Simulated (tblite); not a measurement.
Species: C4H6F2GeO.
Atom-mapped SMILES: `[CH3:1][C:2](=[O:3])/[CH:4]=[C:5](\[F:6])[GeH2:7][F:8]` (hydrogens: H9, H10, H11 on C1; H12 on C4; H13, H14 on Ge7)

Computed with GFN2-xTB (tblite), gas phase: L-BFGS steps from a force-field or distance-geometry start until the largest atomic force falls under 0.01 eV/Å.

Step 143: E = -736.7362 eV
```
atom  x, y, z in Å  |  force x, y, z in eV/Å
C1     -2.6228    0.0893    0.0118    0.033   0.004  -0.020
C2     -1.4756   -0.1667    0.9589   -0.036  -0.048   0.082
O3     -1.6236   -0.5317    2.1001    0.016   0.051  -0.181
C4     -0.1470    0.0980    0.3489    0.007  -0.011   0.034
C5      1.0320   -0.1653    0.9126   -0.022   0.005   0.012
F6      1.1327   -0.7046    2.1324    0.014   0.011  -0.039
Ge7     2.7962    0.1499    0.0809    0.086  -0.002  -0.073
F8      2.8612   -1.0107   -1.2343   -0.007   0.048   0.076
H9     -2.4377   -0.3768   -0.9536    0.022  -0.012   0.027
H10    -3.5511   -0.2880    0.4294   -0.009   0.006   0.048
H11    -2.7118    1.1637   -0.1436   -0.007  -0.001   0.000
H12    -0.1296    0.5231   -0.6462   -0.003  -0.004   0.029
H13     2.9053    1.4475   -0.6821   -0.006  -0.053   0.043
H14     3.9713   -0.2281    0.9427   -0.087   0.006  -0.039
```

Step 144: E = -736.7372 eV
```
atom  x, y, z in Å  |  force x, y, z in eV/Å
C1     -2.6259    0.1085    0.0190    0.009  -0.007  -0.007
C2     -1.4769   -0.1801    0.9527   -0.012  -0.025   0.051
O3     -1.6227   -0.5781    2.0820    0.007   0.019  -0.085
C4     -0.1495    0.0983    0.3478   -0.019  -0.002   0.016
C5      1.0314   -0.1838    0.8963    0.005   0.021  -0.017
F6      1.1380   -0.7633    2.0949    0.015  -0.018   0.035
Ge7     2.7942    0.1550    0.0732   -0.004   0.027  -0.006
F8      2.9358   -1.0691   -1.1621    0.001  -0.038  -0.023
H9     -2.4480   -0.3412   -0.9550    0.003  -0.011   0.007
H10    -3.5545   -0.2688    0.4370   -0.003   0.003   0.026
H11    -2.7068    1.1862   -0.1139   -0.001   0.008  -0.008
H12    -0.1354    0.5563   -0.6310   -0.004   0.018  -0.017
H13     2.8628    1.4065   -0.7557   -0.005   0.023  -0.002
H14     3.9569   -0.1268    0.9728    0.009  -0.019   0.029
```

Question: Estimate the geometry and energy of step 145. (The exact step hangs on the optimiser's Hessian estimate; all steps are aligned on step 144, rigid shifts and turns removed.)

Answer: E = -736.7372 eV, largest force 0.113 eV/Å
```
atom  x, y, z in Å  |  force x, y, z in eV/Å
C1     -2.6260    0.1111    0.0200   -0.010  -0.006  -0.024
C2     -1.4763   -0.1872    0.9481    0.017   0.017  -0.083
O3     -1.6214   -0.5941    2.0718   -0.011  -0.042   0.104
C4     -0.1488    0.0902    0.3435    0.023   0.008  -0.003
C5      1.0322   -0.1766    0.9006   -0.013   0.001   0.016
F6      1.1394   -0.7362    2.1110    0.001   0.017  -0.040
Ge7     2.7950    0.1565    0.0747    0.005   0.008  -0.004
F8      2.9230   -1.0640   -1.1682    0.001  -0.018  -0.005
H9     -2.4529   -0.3351   -0.9560   -0.001  -0.017  -0.007
H10    -3.5546   -0.2639    0.4402   -0.005   0.002   0.022
H11    -2.7027    1.1892   -0.1080   -0.003   0.027  -0.012
H12    -0.1345    0.5348   -0.6431    0.005   0.000   0.023
H13     2.8683    1.4119   -0.7484   -0.002   0.018  -0.001
H14     3.9587   -0.1370    0.9717   -0.006  -0.014   0.013
```

The energy changes by -0.0001 eV. The first-order estimate −F·Δx gives -0.0006 eV and the mean of the old and new forces, exact on a quadratic surface, -0.0001 eV. The step makes an angle of 85° with the force vector and moves no atom by more than 0.032 Å.

What follows is the cost of the whole relaxation. Time: 2.3 s. Hardware: one thread, Arm Neoverse N1 (aarch64), shared host with 64 logical CPUs at a one-minute load of 61.
